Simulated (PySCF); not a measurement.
# Two-photon absorption: SMILES FC(F)(F)[SiH2][SiH2]n1cccc1, C$_{5}$H$_{8}$F$_{3}$NSi$_{2}$

Molfile (atoms numbered from 1):
```
C5H8F3NSi2
     RDKit          3D

 19 19  0  0  0  0  0  0  0  0999 V2000
    3.9396    0.9580    0.3785 F   0  0  0  0  0  0  0  0  0  0  0  0
    3.6591   -0.3374    0.1590 C   0  0  0  0  0  0  0  0  0  0  0  0
    3.9064   -0.5784   -1.1390 F   0  0  0  0  0  0  0  0  0  0  0  0
    4.5292   -1.0600    0.8722 F   0  0  0  0  0  0  0  0  0  0  0  0
    1.8115   -0.7263    0.5926 Si  0  0  0  0  0  4  0  0  0  0  0  0
    0.4821    0.6967   -0.7134 Si  0  0  0  0  0  4  0  0  0  0  0  0
   -1.2074    0.3799   -0.2784 N   0  0  0  0  0  0  0  0  0  0  0  0
   -1.7711   -0.8634   -0.0644 C   0  0  0  0  0  0  0  0  0  0  0  0
   -3.1133   -0.7067    0.1850 C   0  0  0  0  0  0  0  0  0  0  0  0
   -3.3915    0.6882    0.1193 C   0  0  0  0  0  0  0  0  0  0  0  0
   -2.2079    1.3249   -0.1673 C   0  0  0  0  0  0  0  0  0  0  0  0
    1.5876   -2.1674    0.2823 H   0  0  0  0  0  0  0  0  0  0  0  0
    1.6257   -0.4690    2.0482 H   0  0  0  0  0  0  0  0  0  0  0  0
    0.7515    2.1229   -0.3795 H   0  0  0  0  0  0  0  0  0  0  0  0
    0.7293    0.4662   -2.1670 H   0  0  0  0  0  0  0  0  0  0  0  0
   -1.1694   -1.7700   -0.1152 H   0  0  0  0  0  0  0  0  0  0  0  0
   -3.8201   -1.5067    0.3972 H   0  0  0  0  0  0  0  0  0  0  0  0
   -4.3543    1.1718    0.2738 H   0  0  0  0  0  0  0  0  0  0  0  0
   -1.9901    2.3842   -0.2917 H   0  0  0  0  0  0  0  0  0  0  0  0
  1  2  1  0
  2  3  1  0
  2  4  1  0
  2  5  1  0
  5  6  1  0
  6  7  1  0
  7  8  1  0
  8  9  2  0
  9 10  1  0
 10 11  2  0
 11  7  1  0
  5 12  1  0
  5 13  1  0
  6 14  1  0
  6 15  1  0
  8 16  1  0
  9 17  1  0
 10 18  1  0
 11 19  1  0
M  END
```

Theory: TDDFT CAM-B3LYP/def2-SVPD excited states, vertical, gas phase (PySCF). Geometry: PBE0-D3(BJ)/def2-SVP.

Q: Give the one- and two-photon strengths of the lowest singlets.

A: δ for parallel linear polarisation; σ at the peak of a Lorentzian of half width 0.1 eV, single beam; Ω is circular over linear.
```
state  E (eV)      f  photon λ (nm)  δ (au)  σ (GM)     Ω                                  main
   S1    5.37  0.005            462    64.9    0.68  0.74                        HOMO→LUMO 0.92
   S2    6.03  0.015            411    4.66    0.06  0.94    HOMO−1→LUMO 0.73, HOMO→LUMO+1 0.13
   S3    6.04  0.035            410    13.1    0.17  1.20    HOMO→LUMO+1 0.51, HOMO→LUMO+4 0.15
   S4    6.17  0.002            402    63.4    0.88  0.29    HOMO→LUMO+2 0.43, HOMO→LUMO+1 0.13
   S5    6.38  0.037            389    27.9    0.42  1.46    HOMO→LUMO+4 0.54, HOMO→LUMO+2 0.12
   S6    6.58  0.131            377    74.9    1.19  1.16  HOMO−1→LUMO+1 0.20, HOMO→LUMO+2 0.17
```

Among these, the strongest one-photon state is S6, the strongest two-photon state S6, with a dipole change of 5.2 D (relaxed, norm of the difference vector).

Run time: the PySCF run behind this (19 atoms in its input) took 2.7 min of wall time on one thread of Arm Neoverse V1. The host was shared with other jobs.
